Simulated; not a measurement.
Reactions of `CB[Te]C`.

Gas-phase electronic energies from the program, PBE0-D4/def2-TZVP geometries. CCSD(T)/CBS adds triple-zeta CCSD(T) − MP2 to the extrapolated MP2 energy (def2 sets, frozen cores). This one scheme is used for every species, atoms too. No spin–orbit coupling; open shells (•) take unrestricted orbitals. Spin–orbit coupling would lower the free atoms: a little for B, C; strongly for Te. Elements past krypton have def2 core potentials. Bonds to As, Ga, Ge, Te are less sure, by a few kJ/mol each and by 10 to 20 or more in all where they break to atoms, as the def2 sets lack core-valence functions. Scalar relativity is left out up to krypton. One conformer a species, not always the lowest.

```json
{"reaction": "`CB[Te]C` + `O[AsH2]` → `C[Te][AsH]O` + `BC`", "CCSD(T)/CBS(def2) (eV)": "0.15"}
{"reaction": "`CB[Te]C` + `[OH][GaH2]` → `C[O][GaH2]` + `B[Te]C`", "CCSD(T)/CBS(def2) (eV)": "1.10"}
{"reaction": "`CB[Te]C` → `[CH2]` (triplet) + `CB[TeH]`", "CCSD(T)/CBS(def2) (eV)": "?"}
{"reaction": "`CB[Te]C` + `CC` → `CC[Te]C` + `BC`", "CCSD(T)/CBS(def2) (eV)": "1.21"}
{"reaction": "`CB[Te]C` + `C[O][GeH]([OH])[Cl]` → `C[O][GeH]([Cl])[O]C` + `CB[TeH]`", "CCSD(T)/CBS(def2) (eV)": "0.68"}
{"reaction": "`CB[Te]C` + `COC#N` → `CCOC#N` + `CB[TeH]`", "CCSD(T)/CBS(def2) (eV)": "-0.06"}
{"reaction": "`CB[Te]C` + `N=CO` → `COC=N` + `B[Te]C`", "CCSD(T)/CBS(def2) (eV)": "0.92"}
{"reaction": "`CB[Te]C` + `FC(F)F` → `C[Te]C(F)(F)F` + `BC`", "CCSD(T)/CBS(def2) (eV)": "1.44"}
{"reaction": "`CB[Te]C` → B• + 2 C• + 7 H• + Te•", "CCSD(T)/CBS(def2) (eV)": "?"}
{"reaction": "`CB[Te]C` + `[AlH2][SiH3]` → `C[Te][AlH][SiH3]` + `BC`", "CCSD(T)/CBS(def2) (eV)": "?"}
```

Fill in the missing values. (Best estimate.)

Computed: `CB[Te]C` → `[CH2]` (triplet) + `CB[TeH]`: +4.63 eV; `CB[Te]C` → B• + 2 C• + 7 H• + Te•: +40.61 eV; `CB[Te]C` + `[AlH2][SiH3]` → `C[Te][AlH][SiH3]` + `BC`: -0.50 eV.

Largest T1 diagnostic: 0.015, for `C[O][GaH2]`.

Wall times of runs on species here (3 to 13 atoms): PBE0-D4/def2-TZVP relaxation (21 runs), 2.4 to 65 s each on 2 to 4 threads, plus one NVIDIA H100 GPU for one of the runs; PBE0-D4/def2-TZVP vibrational analysis (18 runs), 1.9 s to 3.3 min each on 2 to 4 threads. They ran on various AMD EPYC, Arm Neoverse and Intel Xeon processors (where recorded). Some hosts and some GPUs were shared, so the times are rough. The program was a development build.
